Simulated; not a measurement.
Ti(SMe)F3 (CH₃F₃STi), 9 atoms. Hardware: 2 threads of AMD EPYC 7R13 on a shared host.

The 6-31G sets use Cartesian d functions.

(1) How many basis functions does each of these runs have, and roughly what does it cost? PBE0-D4/def2-TZVP, charge 0 singlet, energy, from earlier orbitals; r2SCAN-D4/def2-TZVP, charge 0 singlet, energy, from earlier orbitals; HF/STO-3G, charge 0 singlet, energy; B3LYP-D4/def2-TZVP, charge 0 singlet, energy, from earlier orbitals; PBE0-D4/def2-TZVP, charge 0 triplet at the geometry of the charge 0 singlet, energy; PBE0-D4/def2-TZVP, charge 1 doublet at the geometry of the charge 0 singlet, energy; PBE0-D4/def2-SVP, charge 0 singlet, relaxation, 7 steps; PBE-D4/def2-TZVP, charge 0 triplet at the geometry of the charge 0 singlet, energy, from earlier orbitals; HF/6-31G, charge 0 singlet, energy; PBE-D4/def2-TZVP, charge 1 doublet at the geometry of the charge 0 singlet, energy, from earlier orbitals; PBE0-D4/def2-SVP, charge 0 singlet, energy, from earlier orbitals; HF/def2-TZVP, charge 0 singlet, energy, from earlier orbitals.

Answers

(1) Other jobs shared the machine, so times can vary by a factor of up to 3. A dash marks memory too small to be measured apart from the calling script's.

```json
{"run": "HF/STO-3G, charge 0 singlet, energy", "functions": "50", "fitting or Cholesky vectors": "675", "wall time": "0.4 s", "peak host memory (GiB)": "–"}
{"run": "HF/6-31G, charge 0 singlet, energy", "functions": "84", "fitting or Cholesky vectors": "992", "wall time": "1 s", "peak host memory (GiB)": "–"}
{"run": "PBE0-D4/def2-SVP, charge 0 singlet, energy, from earlier orbitals", "functions": "120", "fitting or Cholesky vectors": "1191", "wall time": "2.6 s", "peak host memory (GiB)": "–"}
{"run": "HF/def2-TZVP, charge 0 singlet, energy, from earlier orbitals", "functions": "224", "fitting or Cholesky vectors": "1867", "wall time": "3.8 s", "peak host memory (GiB)": "0.75"}
{"run": "PBE0-D4/def2-TZVP, charge 0 singlet, energy, from earlier orbitals", "functions": "224", "fitting or Cholesky vectors": "1517", "wall time": "5.5 s", "peak host memory (GiB)": "0.71"}
{"run": "B3LYP-D4/def2-TZVP, charge 0 singlet, energy, from earlier orbitals", "functions": "224", "fitting or Cholesky vectors": "1514", "wall time": "5.5 s", "peak host memory (GiB)": "0.71"}
{"run": "PBE-D4/def2-TZVP, charge 1 doublet at the geometry of the charge 0 singlet, energy, from earlier orbitals", "functions": "224", "fitting or Cholesky vectors": "1454", "wall time": "6 s", "peak host memory (GiB)": "–"}
{"run": "r2SCAN-D4/def2-TZVP, charge 0 singlet, energy, from earlier orbitals", "functions": "224", "fitting or Cholesky vectors": "1454", "wall time": "6.5 s", "peak host memory (GiB)": "–"}
{"run": "PBE-D4/def2-TZVP, charge 0 triplet at the geometry of the charge 0 singlet, energy, from earlier orbitals", "functions": "224", "fitting or Cholesky vectors": "1454", "wall time": "9.5 s", "peak host memory (GiB)": "–"}
{"run": "PBE0-D4/def2-TZVP, charge 1 doublet at the geometry of the charge 0 singlet, energy", "functions": "224", "fitting or Cholesky vectors": "1517", "wall time": "12 s", "peak host memory (GiB)": "0.92"}
{"run": "PBE0-D4/def2-SVP, charge 0 singlet, relaxation, 7 steps", "functions": "120", "fitting or Cholesky vectors": "1315", "wall time": "20 s", "peak host memory (GiB)": "–"}
{"run": "PBE0-D4/def2-TZVP, charge 0 triplet at the geometry of the charge 0 singlet, energy", "functions": "224", "fitting or Cholesky vectors": "1517", "wall time": "31 s", "peak host memory (GiB)": "1.4"}
```
